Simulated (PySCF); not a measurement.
What settings do to a single point of [Ra(NH3)4]2+

The sound run of [Ra(NH3)4]2+ (singlet) uses PySCF 2.14.0, RKS TPSS, Ra CRENBL with ECP78, N def2-SVP, H def2-SVP; non-relativistic Hamiltonian with scalar-relativistic core potentials where named; density fitting; no spin-orbit coupling, grid (50, 194), threshold 1e-8 Eh and 55 cycles, at the relaxed geometry:

```xyz
17

Ra    0.0000    0.0000    0.0032
N     1.7043    1.7043    1.7033
H     1.5779    1.5779    2.7204
H     2.7207    1.5758    1.5735
H     1.5758    2.7207    1.5735
N    -1.7043   -1.7043    1.7033
H    -1.5779   -1.5779    2.7204
H    -2.7207   -1.5758    1.5735
H    -1.5758   -2.7207    1.5735
N     1.7027   -1.7027   -1.7026
H     2.3384   -2.3384   -1.1943
H     1.1920   -2.3368   -2.3378
H     2.3368   -1.1920   -2.3378
N    -1.7027    1.7027   -1.7026
H    -2.3384    2.3384   -1.1943
H    -1.1920    2.3368   -2.3378
H    -2.3368    1.1920   -2.3378
```

There Ra1 has a Mulliken charge of 1.35 e and the dipole about the centre of mass is 0.01 D. Each run below changes one thing and starts from free metal ions and neutral atoms unless it says otherwise; with 55 cycles, smearing, a level shift and second-order steps follow where DIIS fails, and their cycles count. Energy shifts count from the sound run.

```json
{"change": "start from a density of up to 30 smeared cycles (not counted)", "outcome": "converged", "cycles": "6", "energy shift (eV)": "0.0000", "largest force component (eV/Å)": "0.00", "charge on Ra1 (e)": "1.35", "dipole about the centre of mass (D)": "0.01"}
{"change": "all coordinates × 0.94", "outcome": "converged", "cycles": "8", "energy shift (eV)": "1.33", "largest force component (eV/Å)": "3.03", "charge on Ra1 (e)": "1.35", "dipole about the centre of mass (D)": "0.01"}
```

Problem. One further run converged with energy shift (eV) 0.0163, largest force component (eV/Å) 0.03, charge on Ra1 (e) 1.35, dipole about the centre of mass (D) 0.01. Which change was it?
A. N10 put 1.1 Å from Ra1, limit 77 cycles
B. spin (2S) set to 1, limit 76 cycles
C. grid (40, 110)

Solution. C.

Problem. And the other changes listed?

Solution. 
```tsv
change	outcome	cycles	energy shift (eV)	largest force component (eV/Å)	charge on Ra1 (e)	dipole about the centre of mass (D)
spin (2S) set to 1, limit 76 cycles	refused	–	–	–	–	–
N10 put 1.1 Å from Ra1, limit 77 cycles	converged	12	74.96	149.81	2.59	4.28
```

Unsound on purpose, so not properties of the compound: N10 put 1.1 Å from Ra1, limit 77 cycles.

Forces carry noise of the integration grid, about 0.01 to 0.03 eV/Å.

No frequency check is given that shows the relaxed geometry to be a minimum.

Run times: 6 of the runs behind this (PySCF; inputs of 17 atoms) took 4.5 to 48 s of wall time each (median 7.9 s), on 4 threads of Arm Neoverse V2. The hosts were shared with other jobs.
